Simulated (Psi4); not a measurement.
C$_{3}$H$_{7}$O$_{2}$, charge -1, singlet, geometry from GFN2-xTB (a state made from the parent by changing its charge) (a gas-phase anion, which may not be bound at this level); CCSD(T)/STO-3G in Psi4.

Input for Psi4:
```
memory 2 GB

molecule mol {
-1 1
  C     1.977736    0.377320    0.065767
  O     1.177883   -0.604949   -0.517433
  C    -0.195462   -0.214792   -0.665832
  C    -1.029956    0.046890    0.642368
  O    -2.293632    0.244987    0.406115
  H     1.893106    1.333914   -0.472780
  H     1.719518    0.553920    1.116502
  H     3.010689    0.022326    0.005997
  H    -0.662249   -1.044708   -1.200936
  H    -0.248754    0.683221   -1.301808
  H    -0.793921   -0.852562    1.318700
  H    -0.506309    0.927078    1.171055
}

set basis sto-3g
set reference rhf
set freeze_core true
set mp2_type conv
set scf_type pk
set puream true
set d_convergence 1e-8

energy('ccsd(t)')
print_variables()
```

Task: Write the output that Psi4 gives for this input, abridged.

Result: 
```
   => Loading Basis Set <=

    Name: STO-3G
    Role: ORBITAL
    Keyword: BASIS

         ---------------------------------------------------------
                                   SCF
               by Justin Turney, Rob Parrish, Andy Simmonett
                          and Daniel G. A. Smith
                              RHF Reference
         ---------------------------------------------------------

  ==> Geometry <==

    Molecular point group: c1
    Full point group: C1

    Geometry (in Angstrom), charge = -1, multiplicity = 1:

       Center              X                  Y                   Z               Mass
    ------------   -----------------  -----------------  -----------------  -----------------
         C            2.035993210560     0.398755984126     0.074177644274    12.000000000000
         O            1.236140210560    -0.583513015874    -0.509022355726    15.994914619570
         C           -0.137204789440    -0.193356015874    -0.657421355726    12.000000000000
         C           -0.971698789440     0.068325984126     0.650778644274    12.000000000000
         O           -2.235374789440     0.266422984126     0.414525644274    15.994914619570
         H            1.951363210560     1.355349984126    -0.464369355726     1.007825032230
         H            1.777775210560     0.575355984126     1.124912644274     1.007825032230
         H            3.068946210560     0.043761984126     0.014407644274     1.007825032230
         H           -0.603991789440    -1.023272015874    -1.192525355726     1.007825032230
         H           -0.190496789440     0.704656984126    -1.293397355726     1.007825032230
         H           -0.735663789440    -0.831126015874     1.327110644274     1.007825032230
         H           -0.448051789440     0.948513984126     1.179465644274     1.007825032230

  Running in c1 symmetry.

  Rotational constants: A =      0.49911  B =      0.08540  C =      0.07870 [cm^-1]
  Rotational constants: A =  14962.91583  B =   2560.19869  C =   2359.34367 [MHz]
  Nuclear repulsion =  181.275809425425507

  Charge       = -1
  Multiplicity = 1
  Electrons    = 42
  Nalpha       = 21
  Nbeta        = 21

  ==> Algorithm <==

  SCF Algorithm Type is PK.
  DIIS enabled.
  MOM disabled.
  Fractional occupation disabled.
  Guess Type is SAD.
  Energy threshold   = 1.00e-08
  Density threshold  = 1.00e-08
  Integral threshold = 1.00e-12

  ==> Primary Basis <==

  Basis Set: STO-3G
    Blend: STO-3G
[...]
  @RHF Final Energy:  -263.70787671494645
    Total Energy =                       -263.7078767149464511
[...]
             11   0         0.0115846235

    Largest TIjAb Amplitudes:
     13  13  10  10        -0.0541591064
      6   6   2   2        -0.0391525268
      5   5   1   1        -0.0349629688
      8   8   1   1        -0.0237050676
      1   1  10  10        -0.0236690181
      5   8   1   1         0.0235469109
      8   5   1   1         0.0235469109
      1  13  10  10         0.0210651393
     13   1  10  10         0.0210651393
     15  15   8   8        -0.0210191117

    SCF energy       (wfn)                    = -263.707876714946451
    Reference energy (file100)                = -263.707876714946622

    Opposite-spin MP2 correlation energy      =   -0.189060924753697
    Same-spin MP2 correlation energy          =   -0.030904620353939
    Singles MP2 correlation energy            =   -0.000000000000000
    MP2 correlation energy                    =   -0.219965545107636
      * MP2 total energy                      = -263.927842260054263

    Opposite-spin CCSD correlation energy     =   -0.254275909206451
    Same-spin CCSD correlation energy         =   -0.029709765249389
    Singles CCSD correlation energy           =    0.000000000000000
    CCSD correlation energy                   =   -0.283985674455840
      * CCSD total energy                     = -263.991862389402456

            **************************
            *                        *
            *        CCTRIPLES       *
            *                        *
            **************************

    Wave function   =    CCSD_T
    Reference wfn   =      RHF

    Nuclear Rep. energy (wfn)                =  181.275809425425507
    SCF energy          (wfn)                = -263.707876714946451
    Reference energy    (file100)            = -263.707876714946622
    CCSD energy         (file100)            =   -0.283985674455840
    Total CCSD energy   (file100)            = -263.991862389402456

    Number of ijk index combinations:              816
    Approx. words needed per explicit thread:            5324
    Number of threads for explicit ijk threading:    1

    MKL num_threads set to 1 for explicit threading.

    (T) energy                                =   -0.005985557562314
      * CCSD(T) total energy                  = -263.997847946964782

  Variable Map:
  ----------------------------------------------------------------------------
[...]
  Array Variable Map:
  ----------------------------------------------------------------------------
[...]
[...]
```
